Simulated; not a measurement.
Reactions of `C#[C][Al]([F])[Cl]`.

Calculated with an electronic-structure code (gas phase, PBE0-D4/def2-TZVP geometries, no zero-point term in ΔE). CBS: MP2 limit from def2 TZ/QZ plus the TZ coupled-cluster correction, frozen cores. This one scheme is used for every species. For Ga, Se outer-core shells are correlated without core-valence functions, which leaves a few kJ/mol of doubt a bond. Scalar relativity is left out up to krypton. One conformer a species, not always the lowest. Close contacts that the SMILES don't draw, and that count in the energies: Cl···Al 2.56 Å in `C[CH]([AlH2])[SiH2]Cl`; F···Al 2.07 Å in `C[CH]([AlH2])[SiH2]F`.

```tsv
reaction	CCSD/CBS(def2) (kJ/mol)	CCSD(T)/CBS(def2) (kJ/mol)
`C#[C][Al]([F])[Cl]` + `C[SeH]` → `C[Se][Al]([F])[Cl]` + `C#C`	-55	-56
`C#[C][Al]([F])[Cl]` + `C[CH]([AlH2])[SiH2]Cl` → `C#[C][Al]([Cl])[Cl]` + `C[CH]([AlH2])[SiH2]F`	-12	-10
`C#[C][Al]([F])[Cl]` + `[SH][Ga]([Cl])[Cl]` → `[F][Al]([SH])[Cl]` + `C#[C][Ga]([Cl])[Cl]`	4	4
`C#[C][Al]([F])[Cl]` + CH₄ → `C#[C][Al]([CH3])[F]` + HCl	161	160
`C#[C][Al]([F])[Cl]` + NH₃ → `[NH2][Al]([F])[Cl]` + `C#C`	-34	-32
`C#[C][Al]([F])[Cl]` + CH₃OH → `[OH][Al]([F])[Cl]` + `C#CC`	-154	-152
`C#[C][Al]([F])[Cl]` + `FC(F)(F)C1=CC(C(F)(F)F)=[O+][Al-]([Cl])([Cl])[O]1` → `FC(F)(F)C1=CC(C(F)(F)F)=[O+][Al-]([F])([Cl])[O]1` + `C#[C][Al]([Cl])[Cl]`	4	4
`C#[C][Al]([F])[Cl]` + NH₃ → `C#[C][Al]([NH2])[F]` + HCl	64	64
`C#[C][Al]([F])[Cl]` + CH₃NH₂ → `C[NH][Al]([F])[Cl]` + `C#C`	-33	-32
`C#[C][Al]([F])[Cl]` + HCl → `C#[C][Al]([Cl])[Cl]` + H–F	22	20
```

Largest T1 diagnostic: 0.015, for `FC(F)(F)C1=CC(C(F)(F)F)=[O+][Al-]([F])([Cl])[O]1`.

Wall-clock times of runs on species here (2 to 17 atoms): PBE0-D4/def2-TZVP relaxation (24 runs), 0.65 s to 2 min each on 2 to 11 threads, plus one NVIDIA H100 GPU for 2 of the runs; PBE0-D4/def2-TZVP vibrational analysis (21 runs), 1.2 s to 2.7 min each on 2 to 4 threads. They ran on various AMD EPYC and Arm Neoverse processors (where recorded). Some hosts were shared, and the program was a development build.
